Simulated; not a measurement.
Isolated molecules relaxed with PBE0-D4/def2-TZVP; ΔE leaves out vibrations. CCSD(T)/CBS adds triple-zeta CCSD(T) − MP2 to the extrapolated MP2 energy (def2 sets, frozen cores). This one scheme is used for every species. DFT in def2-TZVPP. One conformer a species, not always the lowest. Close contacts that the SMILES don't draw, and that count in the energies: S···Al 2.52 Å in `[AlH2][SiH2]CS[SiH3]`.

Reaction (formal exchange of groups at the Si–N bond): `N[SiH2]CS[SiH3]` + `[AlH3]` → `[AlH2][SiH2]CS[SiH3]` + NH₃

| level | ΔE (eV) |
| --- | --- |
| PBE0-D4 | -0.13 |
| B2PLYP | 0.19 |
| PBE | -0.14 |
| PBE0 | -0.07 |
| HF/def2-TZVPP | 0.51 |
| MP2/def2-TZVPP | 0.12 |
| SCS-MP2/def2-TZVPP | 0.20 |
| SCS-MP2/def2-QZVPP | 0.21 |

Problem. What does CCSD(T)/CBS give? (Estimate.)

Solution. The program gave: +0.06 eV. The listed levels differ from it by -0.19, 0.13, -0.20, -0.13, 0.45, 0.06, 0.14, 0.15 eV.

Largest T1 diagnostic among the species: 0.012.

In def2-TZVPP, CCSD(T) changes the Hartree–Fock value by −0.45 eV (the triples alone add −0.08 eV) and MP2 changes it by −0.39 eV. The D4 term adds −0.10 eV with B3LYP and −0.05 eV with PBE0; it sums over pairs of atoms, weighted by their polarisabilities, and B3LYP, whose exchange is more repulsive, gets the larger term. From PBE to PBE0 (25 % exact exchange), in def2-TZVPP and without D4, ΔE moves by +0.07 eV.

B3LYP here is the variant with VWN-RPA as its local correlation; programs differ in this.

CCSD(T)/CBS has its own doubt, a few kJ/mol and more with outer-core shells, so smaller differences from it don't rank the levels.

Wall times of runs on species here (4 to 14 atoms): PBE0-D4/def2-TZVPP single point (4 runs), 0.35 to 7.5 s each on 2 to 4 threads, plus one NVIDIA H100 GPU for one of the runs; MP2/def2-QZVPP single point (2 runs), 3.6 to 46 s each on 2 to 4 threads, plus one NVIDIA H100 GPU for one of the runs. They ran on AMD EPYC 7R13 or Arm Neoverse V1 (where recorded). Some hosts and some GPUs were shared, and the program was a development build.
